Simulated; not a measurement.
# A barrier at the coupled-cluster level

Start structure (CH6ClGaO, closed shell), relaxed at PBE0-D4/def2-TZVP:

Ga1  (-0.312, -0.065, -0.644)
O2  (0.807, 0.787, -1.734)
C3  (0.246, -1.453, 0.591)
Cl4  (-2.374, 0.529, -0.875)
H5  (0.458, 2.003, 1.098)
H6  (-0.233, 1.941, 1.380)
H7  (0.369, 1.429, -2.299)
H8  (1.333, -1.479, 0.667)
H9  (-0.185, -1.269, 1.576)
H10  (-0.110, -2.423, 0.240)
(Å)

The step: CH₄ClGaO ([CH3][Ga]([OH])[Cl]) + H₂ → CH₄ClGa ([CH3][GaH][Cl]) + H₂O (still joined by a long Ga–O bond); bonds formed: Ga1–H6, O2–H5; bonds broken: H5–H6; bonds weakened to dative contacts: Ga1–O2. Program: an electronic-structure code. Basis: def2-TZVPP and def2-QZVPP. Cores are frozen in the correlated methods. Filled d shells of the heavier atoms are correlated. The def2 sets are not built for correlating such inner shells, so the correlated values are less sure here. Extrapolation: Hartree–Fock as exp(−7.88 √X), correlation as X^−2.97. Energies below are by CCSD(T) at an estimated basis limit (MP2 extrapolated from triple and quadruple zeta, plus CCSD(T) − MP2 in triple zeta).

(1) What are the electronic barrier and the energy of the step, from the start structure to the end structure? (To be estimated.)

T1 diagnostic: at most 0.013.

Results:

(1) The calculation gives: Barrier 108.2 kJ/mol; step energy -12.7 kJ/mol (downhill); reverse barrier, their difference, 120.9 kJ/mol. Barrier and step energy count from the start structure, the reverse barrier from the end structure.

The saddle point: One imaginary mode of 1245i cm⁻¹.
```
  pair  start (Å)  saddle (Å)  end (Å)
Ga1–H6       2.85        1.83     1.57
 O2–H5       3.10        1.30     0.96
Ga1–O2       1.78        1.95     2.17
 H5–H6       0.75        1.00     2.81
```

Zero-point energy (harmonic, PBE0-D4): ZPE is 165.2 kJ/mol at the start and 170.2 kJ/mol at the saddle, so the barrier goes from 108.2 to 113.3 kJ/mol.

Labels in which every atom is bracketed show which atoms are joined, not bond orders.

For scale, one of the runs: CCSD(T)/def2-TZVPP, 236 basis functions, launched by `dft run in.yaml --threads 8 --pin off --events-out ev --progress --plain --max-ram 19148MiB`. Time: 25 s of wall clock on 8 CPU threads of an Intel Xeon 6975P-C; the host was shared. Peak host memory: 4.7 GiB.
